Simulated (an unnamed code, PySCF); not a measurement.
# C2B10H12: computed trends

3 gas-phase species were relaxed and their properties computed with CAM-B3LYP-D3(BJ)/def2-SVP // B3LYP-D3(BJ)/def2-SVP (PySCF). The level after // gave the geometry. Delta-SCF ions had no search for a lower state. Excitations are Tamm–Dancoff values on a coarser integration grid. The basis has no diffuse functions, so Rydberg states are missing or too high.

Orbital energies are measured against the vacuum level. The ionisation energy is E(N − 1) − E(N) at the parent's geometry. Excitations are measured from the ground state at its geometry.

A: ortho-carborane (24 atoms, charge 0, multiplicity 1)
B: meta-carborane (24 atoms, charge 0, multiplicity 1)
C: para-carborane (24 atoms, charge 0, multiplicity 1)

```tsv
species	HOMO (eV)	LUMO (eV)	HOMO–LUMO gap (eV)	vertical ionisation energy (Delta-SCF) (eV)	S1 excitation (TDA) (eV)	hole reorganisation energy (four-point) (eV)	dipole moment (D)
A	-10.25	0.81	11.06	10.80	7.61	1.206	4.40
B	-10.25	0.96	11.21	10.80	7.91	1.186	2.76
C	-10.27	1.01	11.28	10.84	7.82	0.750	0.00
```

The HOMO runs from -10.27 eV (C) to -10.25 eV (B), a spread of 0.02 eV. The LUMO runs from 0.81 eV (A) to 1.01 eV (C), a spread of 0.20 eV. The HOMO–LUMO gap runs from 11.06 eV (A) to 11.28 eV (C), a spread of 0.22 eV. The vertical ionisation energy (Delta-SCF) runs from 10.80 eV (B) to 10.84 eV (C), a spread of 0.04 eV. The S1 excitation (TDA) runs from 7.61 eV (A) to 7.91 eV (B), a spread of 0.30 eV. The vertical ionisation energy (Delta-SCF) plus ε(HOMO) averages 0.55 eV, a measure of how far orbital energies of this functional are from removal energies.

PBE-D3(BJ)/def2-SVP // B3LYP-D3(BJ)/def2-SVP (PySCF) minus the first level at the same geometries, species by species (eV):

```
species  HOMO–LUMO gap  S1 excitation (TDA)
-------  -------------  -------------------
A                -4.52                -1.00
B                -4.48                -1.03
C                -4.43                -0.85
```

The mean shift of the HOMO–LUMO gap is -4.47 eV. The mean shift of the S1 excitation (TDA) is -0.96 eV.

Derived quantity: electronic energy of isomers of C2H12B10 relative to para-carborane, in kcal/mol. Level 1: CAM-B3LYP-D3(BJ)/def2-SVP // B3LYP-D3(BJ)/def2-SVP (PySCF). Level 2: frozen-core MP2/def2-SVP // B3LYP-D3(BJ)/def2-SVP (unnamed code). Level 3: frozen-core CCSD(T)/def2-SVP // B3LYP-D3(BJ)/def2-SVP (unnamed code).

```json
[
 {"case": "meta-carborane", "level 1": "2.9", "level 2": "3.4", "level 3": "2.6"},
 {"case": "ortho-carborane", "level 1": "20.3", "level 2": "19.8", "level 3": "19.4"}
]
```

At level 1 the values run from 2.9 to 20.3 kcal/mol. Level 2 differs from level 1 by 0.5 kcal/mol on average, and both put the cases in the same order.

Limits: lone species in the gas phase, one start for each with no search for lower structures at the DFT level, no frequency check at the DFT level, no zero-point, thermal or spin–orbit terms unless named.

Codes: unnamed code, PySCF.
